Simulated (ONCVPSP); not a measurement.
# Building the ONCV potential for actinium (PBE, scalar-relativistic).

```json
{"Element": "actinium (Ac)", "Generator": "ONCVPSP 4.0.1", "Type": "optimised norm-conserving Vanderbilt (ONCV)", "Functional": "PBE", "Relativity": "scalar-relativistic", "Frozen core": "[Xe] 4f14 5d10", "Valence charge": "11", "Reference configuration": "6s2 6p6 6d1 7s1 (charge +1)", "Partial waves": "6s+7s: rc 2.05 bohr, ncon 4, nbas 7, qcut 6.4 1/bohr, 3 projectors, debl 0.6 Ha; 6p: rc 2.60 bohr, ncon 3, nbas 7, qcut 4.8 1/bohr, 3 projectors, debl 1.4 Ha; 6d: rc 4.00 bohr, ncon 3, nbas 8, qcut 3.2 1/bohr, 2 projectors, debl 2.2 Ha; f scattering state at 0.44 Ha: rc 4.40 bohr, ncon 4, nbas 9, qcut 2.7 1/bohr, 1 projector", "Local potential": "polynomial inside 1.50 bohr (lpopt 5, dvloc0 0 Ha)", "Core correction": "polynomial model core, fcfact 0.45"}
```

Problem. Does the generator finish with these settings?

Solution. No. ONCVPSP 4.0.1 stopped with "ERROR pspot: first pseudo wave function has node, program will stop": the optimised pseudo-wave of the first projector has a node, so the radial equation cannot be inverted for a potential. It happened in the s channel.

Timing: the ONCVPSP run behind this lasted 0.23 s of wall time on one thread (processor not recorded).
